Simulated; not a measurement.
Reactions of `O=[C](O)[In]([OH])[OH]`.

Program: an electronic-structure code. Geometries: PBE0-D4/def2-TZVP. ΔE: electronic, gas phase. CCSD(T)/CBS is the MP2 limit (def2-TZVPP, def2-QZVPP) plus CCSD(T) − MP2 in def2-TZVPP, frozen cores. This one scheme is used for every species, atoms too. For atomizations the MP2-based limit and the directly extrapolated one differ by several kJ/mol either way, and by 10 to 25 for some Ge, Se and Sn compounds, so smaller differences from it don't rank the levels. Functionals use def2-TZVPP. Open shells (•) are unrestricted, without spin–orbit coupling. Spin–orbit coupling would lower the free atoms: a little for C, O; strongly for In. Elements past krypton have def2 core potentials. Bonds to Br, Ge, In are less sure, by a few kJ/mol each and by 10 to 20 or more in all where they break to atoms, as the def2 sets lack core-valence functions. Scalar relativity is left out up to krypton. One conformer a species, not always the lowest.

```json
{"reaction": "`O=[C](O)[In]([OH])[OH]` + H₂S → `[OH][In]([OH])[SH]` + `O=CO`", "CCSD(T)/CBS(def2) (kJ/mol)": "?"}
{"reaction": "`O=[C](O)[In]([OH])[OH]` + NH₃ → `[NH2][In]([OH])[C](=O)O` + H₂O", "CCSD(T)/CBS(def2) (kJ/mol)": "16"}
{"reaction": "`O=[C](O)[In]([OH])[OH]` + HBr → `[OH][In]([OH])[Br]` + `O=CO`", "CCSD(T)/CBS(def2) (kJ/mol)": "-147"}
{"reaction": "`O=[C](O)[In]([OH])[OH]` + CH₃OH → `C[O][In]([OH])[OH]` + `O=CO`", "CCSD(T)/CBS(def2) (kJ/mol)": "-32"}
{"reaction": "`O=[C](O)[In]([OH])[OH]` + `O[SiH3]` → `O=C(O)O[SiH3]` + `[OH][InH][OH]`", "CCSD(T)/CBS(def2) (kJ/mol)": "?"}
{"reaction": "`O=[C](O)[In]([OH])[OH]` + `O[SiH3]` → `[OH][In]([OH])[O][SiH3]` + `O=CO`", "CCSD(T)/CBS(def2) (kJ/mol)": "?"}
{"reaction": "`O=[C](O)[In]([OH])[OH]` → `[OH][InH][OH]` + `O=C=O`", "CCSD(T)/CBS(def2) (kJ/mol)": "-28"}
{"reaction": "`O=[C](O)[In]([OH])[OH]` + `[CH3][GeH3]` → `O=C(O)[CH2][GeH3]` + `[OH][InH][OH]`", "CCSD(T)/CBS(def2) (kJ/mol)": "-10"}
{"reaction": "`O=[C](O)[In]([OH])[OH]` + CH₄ → `[CH3][In]([OH])[OH]` + `O=CO`", "CCSD(T)/CBS(def2) (kJ/mol)": "-5"}
{"reaction": "`O=[C](O)[In]([OH])[OH]` → C• + 3 H• + In• + 4 O•", "CCSD(T)/CBS(def2) (kJ/mol)": "3414"}
```

Question: Fill in the missing values. (Estimate.)

Answer: Computed: `O=[C](O)[In]([OH])[OH]` + H₂S → `[OH][In]([OH])[SH]` + `O=CO`: -104.8 kJ/mol; `O=[C](O)[In]([OH])[OH]` + `O[SiH3]` → `O=C(O)O[SiH3]` + `[OH][InH][OH]`: -16.1 kJ/mol; `O=[C](O)[In]([OH])[OH]` + `O[SiH3]` → `[OH][In]([OH])[O][SiH3]` + `O=CO`: -56.4 kJ/mol.

Largest T1 diagnostic: 0.018, for `O=[C](O)[In]([OH])[OH]`.

Wall-clock times of runs on species here (2 to 11 atoms): PBE0-D4/def2-TZVPP single point (20 runs), 0.2 to 6 s each on 2 to 4 threads; CCSD(T)/def2-QZVPP single point (10 runs), 1.4 s to 8 min each on 2 threads, plus one NVIDIA H100 GPU for 2 of the runs; PBE0-D4/def2-TZVP relaxation (20 runs), 0.6 s to 1.7 min each on 2 to 4 threads, plus one NVIDIA H100 GPU for 3 of the runs; PBE0-D4/def2-TZVP vibrational analysis (17 runs), 0.8 s to 2.9 min each on 2 to 4 threads, plus one NVIDIA H100 GPU for one of the runs. They ran on various AMD EPYC and Arm Neoverse processors (where recorded). Some hosts and some GPUs were shared with other jobs. The program was a development build.
